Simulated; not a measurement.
A short molecular-dynamics run on [CuCl(CO)]4 cubane (Cu4C4Cl4O4).

```yaml
crystal:
  periodic: [false, false, false]
  atoms:
    - {symbol: Cu, position_ang: [1.427913, -1.265147, 0.279872]}
    - {symbol: C, position_ang: [2.769978, -2.458512, 0.539481]}
    - {symbol: O, position_ang: [3.612188, -3.210987, 0.701245]}
    - {symbol: Cl, position_ang: [1.223021, -0.152451, -1.840146]}
    - {symbol: Cu, position_ang: [-1.106957, -0.596118, -1.462499]}
    - {symbol: C, position_ang: [-2.152779, -1.152231, -2.837147]}
    - {symbol: O, position_ang: [-2.812238, -1.498031, -3.701578]}
    - {symbol: Cl, position_ang: [-0.855365, -1.983101, 0.482158]}
    - {symbol: Cu, position_ang: [-1.064469, 0.133733, 1.598962]}
    - {symbol: C, position_ang: [-2.065283, 0.255719, 3.107675]}
    - {symbol: O, position_ang: [-2.693425, 0.329364, 4.057262]}
    - {symbol: Cl, position_ang: [1.273166, 0.682464, 1.675809]}
    - {symbol: Cu, position_ang: [0.746459, 1.726732, -0.423053]}
    - {symbol: C, position_ang: [1.447776, 3.355113, -0.809331]}
    - {symbol: O, position_ang: [1.887924, 4.381156, -1.044313]}
    - {symbol: Cl, position_ang: [-1.637908, 1.452306, -0.324377]}
basis:
  gaussian: {orbitals: def2-SVP}
hamiltonian: {xc: {name: BLYP}, dispersion: d3bj}
md: {timestep: 0.5 fs, n_steps: 15, ensemble: nve, temperature: 1000, initial_velocities: maxwell_boltzmann, seed: 572}
scf: {omitted_lower_state_checks: [starts]}
```

```sh
$ dft run in.yaml --threads 2 --pin off --events-out ev --progress --plain --max-ram 32768MiB --backend cuda --devices 0, --max-vram 18GiB
```

```csv
step,time (fs),potential energy (eV),kinetic (eV),T (K),conserved (eV)
0,0.0,-240960.0619,1.8096,1000,-240958.2523
1,0.5,-240960.0408,1.7887,988,-240958.2521
2,1.0,-240960.0044,1.7527,969,-240958.2517
3,1.5,-240959.9589,1.7077,944,-240958.2512
4,2.0,-240959.9124,1.6618,918,-240958.2506
5,2.5,-240959.8738,1.6237,897,-240958.2502
6,3.0,-240959.8504,1.6004,884,-240958.2499
7,3.5,-240959.8460,1.5960,882,-240958.2500
8,4.0,-240959.8603,1.6100,890,-240958.2502
9,4.5,-240959.8888,1.6380,905,-240958.2507
10,5.0,-240959.9239,1.6726,924,-240958.2513
11,5.5,-240959.9572,1.7055,942,-240958.2517
12,6.0,-240959.9811,1.7291,955,-240958.2521
13,6.5,-240959.9902,1.7380,960,-240958.2522
14,7.0,-240959.9820,1.7298,956,-240958.2521
15,7.5,-240959.9570,1.7050,942,-240958.2519
```

Velocities are drawn at the set temperature; a run this short doesn't reach equilibrium.

Frames (Å, forces in eV/Å):

```xyz
16
time=0.0 fs
Cu    1.428   -1.265    0.280    0.027   -0.022    0.004
C     2.770   -2.459    0.539   -0.639    0.569   -0.122
O     3.612   -3.211    0.701    0.897   -0.800    0.172
Cl    1.223   -0.152   -1.840    0.208   -0.026   -0.312
Cu   -1.107   -0.596   -1.462   -0.020   -0.012   -0.026
C    -2.153   -1.152   -2.837    0.499    0.263    0.654
O    -2.812   -1.498   -3.702   -0.701   -0.370   -0.920
Cl   -0.855   -1.983    0.482   -0.146   -0.337    0.082
Cu   -1.064    0.134    1.599   -0.019    0.003    0.029
C    -2.065    0.256    3.108    0.476   -0.057   -0.719
O    -2.693    0.329    4.057   -0.669    0.080    1.010
Cl    1.273    0.682    1.676    0.216    0.116    0.286
Cu    0.746    1.727   -0.423    0.014    0.030   -0.011
C     1.448    3.355   -0.809   -0.334   -0.776    0.180
O     1.888    4.381   -1.044    0.469    1.091   -0.253
Cl   -1.638    1.452   -0.324   -0.278    0.247   -0.056
16
time=0.5 fs
Cu    1.429   -1.264    0.282    0.040   -0.061    0.007
C     2.770   -2.465    0.542   -1.240    1.116   -0.239
O     3.613   -3.207    0.701    1.464   -1.301    0.279
Cl    1.223   -0.152   -1.840    0.203   -0.045   -0.305
Cu   -1.112   -0.594   -1.464    0.035   -0.013    0.029
C    -2.149   -1.150   -2.840    0.259    0.137    0.359
O    -2.810   -1.502   -3.704   -0.497   -0.266   -0.661
Cl   -0.858   -1.988    0.483   -0.139   -0.294    0.062
Cu   -1.063    0.135    1.598   -0.039   -0.012    0.065
C    -2.063    0.256    3.111    0.456   -0.056   -0.699
O    -2.691    0.329    4.061   -0.626    0.074    0.950
Cl    1.273    0.684    1.676    0.223    0.112    0.286
Cu    0.747    1.726   -0.426    0.036    0.053   -0.012
C     1.452    3.357   -0.808   -0.818   -1.899    0.432
O     1.885    4.376   -1.037    0.939    2.195   -0.499
Cl   -1.635    1.451   -0.325   -0.295    0.258   -0.055
16
time=1.0 fs
Cu    1.429   -1.262    0.284    0.051   -0.096    0.009
C     2.769   -2.471    0.545   -1.804    1.615   -0.345
O     3.615   -3.202    0.702    1.997   -1.757    0.376
Cl    1.222   -0.151   -1.840    0.198   -0.063   -0.299
Cu   -1.117   -0.592   -1.466    0.090   -0.013    0.086
C    -2.145   -1.149   -2.842    0.006    0.001    0.048
O    -2.809   -1.506   -3.707   -0.281   -0.152   -0.388
Cl   -0.861   -1.993    0.484   -0.132   -0.252    0.042
Cu   -1.061    0.135    1.597   -0.059   -0.027    0.100
C    -2.061    0.256    3.114    0.413   -0.052   -0.645
O    -2.690    0.328    4.065   -0.562    0.067    0.857
Cl    1.273    0.686    1.677    0.230    0.107    0.286
Cu    0.748    1.726   -0.428    0.056    0.072   -0.011
C     1.457    3.359   -0.807   -1.285   -3.003    0.670
O     1.881    4.372   -1.031    1.392    3.286   -0.731
Cl   -1.633    1.450   -0.325   -0.311    0.268   -0.055
16
time=1.5 fs
Cu    1.430   -1.260    0.286    0.057   -0.127    0.010
C     2.768   -2.477    0.548   -2.295    2.036   -0.434
O     3.616   -3.198    0.702    2.464   -2.140    0.457
Cl    1.222   -0.150   -1.841    0.192   -0.081   -0.292
Cu   -1.122   -0.590   -1.468    0.145   -0.012    0.143
C    -2.141   -1.147   -2.845   -0.250   -0.141   -0.266
O    -2.807   -1.510   -3.710   -0.062   -0.034   -0.114
Cl   -0.863   -1.998    0.485   -0.125   -0.211    0.022
Cu   -1.059    0.136    1.596   -0.077   -0.043    0.133
C    -2.058    0.256    3.116    0.349   -0.046   -0.559
O    -2.688    0.327    4.069   -0.478    0.057    0.735
Cl    1.273    0.687    1.678    0.236    0.102    0.286
Cu    0.748    1.725   -0.431    0.074    0.083   -0.010
C     1.461    3.360   -0.806   -1.703   -4.017    0.879
O     1.879    4.368   -1.024    1.801    4.294   -0.937
Cl   -1.631    1.448   -0.326   -0.327    0.279   -0.054
16
time=2.0 fs
Cu    1.431   -1.259    0.288    0.057   -0.154    0.010
C     2.767   -2.483    0.551   -2.680    2.356   -0.501
O     3.619   -3.195    0.702    2.829   -2.426    0.517
Cl    1.222   -0.149   -1.841    0.187   -0.099   -0.284
Cu   -1.127   -0.588   -1.470    0.199   -0.011    0.200
C    -2.137   -1.145   -2.848   -0.499   -0.282   -0.571
O    -2.805   -1.514   -3.713    0.150    0.084    0.150
Cl   -0.866   -2.003    0.486   -0.118   -0.169    0.003
Cu   -1.057    0.137    1.595   -0.094   -0.058    0.164
C    -2.056    0.257    3.119    0.267   -0.039   -0.446
O    -2.686    0.327    4.073   -0.378    0.045    0.588
Cl    1.273    0.689    1.679    0.243    0.098    0.284
Cu    0.749    1.724   -0.433    0.088    0.087   -0.006
C     1.464    3.360   -0.804   -2.043   -4.863    1.044
O     1.876    4.365   -1.017    2.134    5.143   -1.100
Cl   -1.628    1.447   -0.326   -0.342    0.289   -0.053
16
time=2.5 fs
Cu    1.431   -1.257    0.290    0.053   -0.177    0.009
C     2.765   -2.488    0.553   -2.929    2.553   -0.541
O     3.621   -3.192    0.703    3.065   -2.595    0.551
Cl    1.221   -0.148   -1.841    0.182   -0.116   -0.276
Cu   -1.132   -0.586   -1.472    0.252   -0.011    0.256
C    -2.133   -1.143   -2.851   -0.733   -0.417   -0.855
O    -2.804   -1.519   -3.716    0.348    0.196    0.394
Cl   -0.869   -2.008    0.487   -0.111   -0.128   -0.015
Cu   -1.055    0.138    1.594   -0.111   -0.074    0.194
C    -2.053    0.257    3.122    0.172   -0.030   -0.313
O    -2.684    0.326    4.077   -0.265    0.033    0.422
Cl    1.273    0.691    1.679    0.249    0.092    0.282
Cu    0.749    1.724   -0.436    0.097    0.082   -0.001
C     1.468    3.359   -0.802   -2.275   -5.466    1.151
O     1.874    4.363   -1.011    2.365    5.758   -1.208
Cl   -1.626    1.446   -0.327   -0.357    0.300   -0.052
16
time=3.0 fs
Cu    1.432   -1.256    0.292    0.044   -0.195    0.008
C     2.762   -2.493    0.556   -3.022    2.617   -0.553
O     3.624   -3.189    0.703    3.150   -2.637    0.559
Cl    1.221   -0.147   -1.841    0.176   -0.134   -0.268
Cu   -1.137   -0.584   -1.474    0.302   -0.011    0.310
C    -2.129   -1.142   -2.853   -0.944   -0.543   -1.109
O    -2.802   -1.523   -3.719    0.524    0.299    0.609
Cl   -0.871   -2.013    0.488   -0.104   -0.086   -0.033
Cu   -1.053    0.139    1.592   -0.128   -0.090    0.223
C    -2.051    0.257    3.124    0.068   -0.020   -0.165
O    -2.683    0.325    4.081   -0.145    0.020    0.244
Cl    1.273    0.692    1.680    0.254    0.087    0.279
Cu    0.750    1.723   -0.438    0.102    0.067    0.007
C     1.471    3.357   -0.800   -2.381   -5.767    1.191
O     1.872    4.361   -1.005    2.474    6.084   -1.251
Cl   -1.624    1.445   -0.327   -0.370    0.310   -0.050
16
time=3.5 fs
Cu    1.433   -1.254    0.295    0.029   -0.208    0.005
C     2.759   -2.497    0.558   -2.949    2.546   -0.536
O     3.627   -3.186    0.704    3.075   -2.549    0.538
Cl    1.221   -0.146   -1.841    0.171   -0.151   -0.258
Cu   -1.142   -0.582   -1.476    0.349   -0.012    0.361
C    -2.126   -1.140   -2.857   -1.126   -0.654   -1.326
O    -2.800   -1.527   -3.722    0.674    0.388    0.789
Cl   -0.874   -2.018    0.489   -0.096   -0.045   -0.050
Cu   -1.052    0.139    1.591   -0.145   -0.107    0.251
C    -2.048    0.257    3.127   -0.040   -0.011   -0.011
O    -2.681    0.325    4.085   -0.021    0.007    0.060
Cl    1.273    0.694    1.681    0.259    0.082    0.275
Cu    0.750    1.723   -0.441    0.101    0.040    0.016
C     1.473    3.354   -0.798   -2.351   -5.733    1.162
O     1.870    4.361   -0.999    2.452    6.086   -1.227
Cl   -1.621    1.443   -0.328   -0.383    0.320   -0.049
16
time=4.0 fs
Cu    1.433   -1.252    0.297    0.009   -0.217    0.001
C     2.755   -2.500    0.560   -2.714    2.350   -0.493
O     3.631   -3.184    0.705    2.845   -2.341    0.493
Cl    1.220   -0.145   -1.841    0.166   -0.168   -0.248
Cu   -1.147   -0.580   -1.478    0.393   -0.015    0.408
C    -2.123   -1.139   -2.860   -1.274   -0.748   -1.498
O    -2.798   -1.531   -3.724    0.792    0.462    0.928
Cl   -0.877   -2.023    0.490   -0.089   -0.004   -0.066
Cu   -1.050    0.140    1.590   -0.162   -0.124    0.279
C    -2.046    0.258    3.129   -0.149   -0.001    0.142
O    -2.679    0.324    4.090    0.103   -0.006   -0.123
Cl    1.273    0.696    1.682    0.264    0.076    0.270
Cu    0.751    1.722   -0.443    0.095    0.002    0.029
C     1.475    3.350   -0.795   -2.189   -5.363    1.067
O     1.869    4.361   -0.993    2.304    5.765   -1.140
Cl   -1.619    1.442   -0.328   -0.395    0.331   -0.047
16
time=4.5 fs
Cu    1.434   -1.251    0.299   -0.016   -0.222   -0.004
C     2.751   -2.503    0.562   -2.333    2.048   -0.427
O     3.636   -3.183    0.706    2.473   -2.032    0.426
Cl    1.220   -0.145   -1.842    0.161   -0.184   -0.238
Cu   -1.152   -0.578   -1.479    0.432   -0.019    0.450
C    -2.120   -1.137   -2.864   -1.384   -0.821   -1.621
O    -2.796   -1.535   -3.727    0.876    0.517    1.022
Cl   -0.880   -2.028    0.491   -0.081    0.036   -0.082
Cu   -1.048    0.141    1.589   -0.179   -0.140    0.307
C    -2.043    0.258    3.131   -0.252    0.008    0.289
O    -2.678    0.323    4.094    0.221   -0.017   -0.299
Cl    1.274    0.697    1.682    0.269    0.070    0.264
Cu    0.751    1.722   -0.446    0.083   -0.047    0.043
C     1.476    3.344   -0.793   -1.913   -4.689    0.916
O     1.868    4.362   -0.987    2.048    5.153   -1.001
Cl   -1.617    1.441   -0.329   -0.406    0.341   -0.045
16
time=5.0 fs
Cu    1.435   -1.249    0.301   -0.044   -0.223   -0.010
C     2.746   -2.506    0.565   -1.834    1.664   -0.345
O     3.640   -3.181    0.706    1.987   -1.645    0.344
Cl    1.220   -0.144   -1.842    0.156   -0.200   -0.227
Cu   -1.157   -0.575   -1.481    0.466   -0.026    0.486
C    -2.117   -1.136   -2.868   -1.453   -0.872   -1.692
O    -2.794   -1.539   -3.729    0.924    0.551    1.068
Cl   -0.882   -2.034    0.491   -0.073    0.076   -0.097
Cu   -1.046    0.142    1.588   -0.197   -0.157    0.334
C    -2.041    0.258    3.134   -0.347    0.015    0.423
O    -2.676    0.322    4.098    0.330   -0.028   -0.461
Cl    1.274    0.699    1.683    0.273    0.064    0.257
Cu    0.752    1.721   -0.448    0.065   -0.108    0.060
C     1.477    3.338   -0.790   -1.549   -3.770    0.725
O     1.867    4.364   -0.982    1.710    4.309   -0.822
Cl   -1.615    1.440   -0.329   -0.416    0.351   -0.043
16
time=5.5 fs
Cu    1.435   -1.248    0.303   -0.075   -0.221   -0.016
C     2.741   -2.508    0.566   -1.248    1.227   -0.252
O     3.645   -3.180    0.707    1.418   -1.209    0.251
Cl    1.220   -0.143   -1.842    0.152   -0.217   -0.215
Cu   -1.162   -0.573   -1.483    0.495   -0.034    0.517
C    -2.114   -1.135   -2.872   -1.480   -0.897   -1.709
O    -2.792   -1.542   -3.731    0.933    0.563    1.067
Cl   -0.885   -2.039    0.492   -0.065    0.116   -0.112
Cu   -1.044    0.142    1.587   -0.215   -0.174    0.362
C    -2.038    0.258    3.137   -0.429    0.022    0.539
O    -2.674    0.322    4.102    0.428   -0.037   -0.606
Cl    1.274    0.701    1.684    0.277    0.057    0.250
Cu    0.753    1.720   -0.451    0.042   -0.180    0.078
C     1.478    3.331   -0.787   -1.127   -2.680    0.509
O     1.867    4.366   -0.976    1.319    3.304   -0.622
Cl   -1.612    1.439   -0.330   -0.426    0.362   -0.041
16
time=6.0 fs
Cu    1.436   -1.246    0.305   -0.108   -0.217   -0.023
C     2.736   -2.510    0.568   -0.610    0.765   -0.154
O     3.651   -3.179    0.708    0.800   -0.751    0.154
Cl    1.219   -0.142   -1.843    0.148   -0.233   -0.204
Cu   -1.167   -0.571   -1.485    0.520   -0.045    0.541
C    -2.112   -1.134   -2.877   -1.464   -0.897   -1.671
O    -2.789   -1.546   -3.733    0.903    0.551    1.016
Cl   -0.888   -2.044    0.493   -0.056    0.154   -0.126
Cu   -1.043    0.143    1.586   -0.233   -0.191    0.390
C    -2.036    0.258    3.139   -0.496    0.026    0.632
O    -2.673    0.321    4.106    0.510   -0.044   -0.728
Cl    1.274    0.702    1.685    0.281    0.051    0.242
Cu    0.753    1.720   -0.453    0.014   -0.261    0.099
C     1.479    3.324   -0.784   -0.678   -1.495    0.285
O     1.867    4.370   -0.971    0.907    2.215   -0.415
Cl   -1.610    1.438   -0.330   -0.435    0.373   -0.039
16
time=6.5 fs
Cu    1.437   -1.245    0.307   -0.143   -0.211   -0.030
C     2.730   -2.512    0.570    0.045    0.303   -0.056
O     3.656   -3.178    0.709    0.165   -0.294    0.058
Cl    1.219   -0.141   -1.843    0.144   -0.249   -0.193
Cu   -1.172   -0.569   -1.487    0.540   -0.058    0.559
C    -2.110   -1.134   -2.882   -1.404   -0.870   -1.579
O    -2.787   -1.550   -3.735    0.835    0.515    0.917
Cl   -0.890   -2.049    0.494   -0.048    0.192   -0.139
Cu   -1.041    0.144    1.585   -0.253   -0.208    0.418
C    -2.034    0.259    3.142   -0.546    0.029    0.699
O    -2.671    0.320    4.110    0.575   -0.050   -0.824
Cl    1.274    0.704    1.686    0.285    0.044    0.234
Cu    0.754    1.719   -0.456   -0.018   -0.350    0.120
C     1.479    3.316   -0.780   -0.230   -0.288    0.065
O     1.867    4.373   -0.966    0.498    1.112   -0.213
Cl   -1.608    1.437   -0.331   -0.444    0.384   -0.036
16
time=7.0 fs
Cu    1.437   -1.243    0.309   -0.177   -0.204   -0.038
C     2.725   -2.514    0.572    0.689   -0.137    0.036
O     3.661   -3.177    0.710   -0.458    0.140   -0.032
Cl    1.219   -0.141   -1.843    0.140   -0.264   -0.182
Cu   -1.177   -0.567   -1.488    0.555   -0.074    0.570
C    -2.109   -1.133   -2.888   -1.303   -0.817   -1.434
O    -2.784   -1.553   -3.737    0.730    0.455    0.772
Cl   -0.893   -2.054    0.495   -0.040    0.229   -0.151
Cu   -1.039    0.145    1.584   -0.272   -0.225    0.447
C    -2.032    0.259    3.145   -0.577    0.029    0.737
O    -2.669    0.320    4.114    0.622   -0.053   -0.893
Cl    1.274    0.706    1.687    0.288    0.037    0.227
Cu    0.754    1.719   -0.458   -0.053   -0.443    0.142
C     1.480    3.308   -0.777    0.196    0.881   -0.139
O     1.867    4.377   -0.961    0.114    0.051   -0.027
Cl   -1.606    1.435   -0.331   -0.453    0.395   -0.034
16
time=7.5 fs
Cu    1.438   -1.242    0.311   -0.211   -0.197   -0.045
C     2.720   -2.516    0.574    1.295   -0.539    0.120
O     3.667   -3.177    0.711   -1.045    0.536   -0.115
Cl    1.219   -0.140   -1.844    0.137   -0.280   -0.172
Cu   -1.182   -0.565   -1.490    0.565   -0.091    0.576
C    -2.107   -1.133   -2.893   -1.163   -0.737   -1.241
O    -2.781   -1.557   -3.738    0.590    0.372    0.583
Cl   -0.896   -2.059    0.496   -0.032    0.265   -0.163
Cu   -1.037    0.145    1.583   -0.292   -0.241    0.476
C    -2.030    0.259    3.148   -0.587    0.028    0.744
O    -2.667    0.319    4.118    0.649   -0.054   -0.931
Cl    1.275    0.707    1.688    0.292    0.031    0.219
Cu    0.755    1.718   -0.461   -0.090   -0.539    0.164
C     1.480    3.300   -0.774    0.585    1.968   -0.322
O     1.867    4.380   -0.955   -0.231   -0.926    0.137
Cl   -1.604    1.434   -0.332   -0.462    0.406   -0.031
```

It took 51 s on 2 threads of AMD EPYC 7R13 on a shared host and a share (18 GiB) of an NVIDIA H100 80GB HBM3, peak host memory 1 GiB.
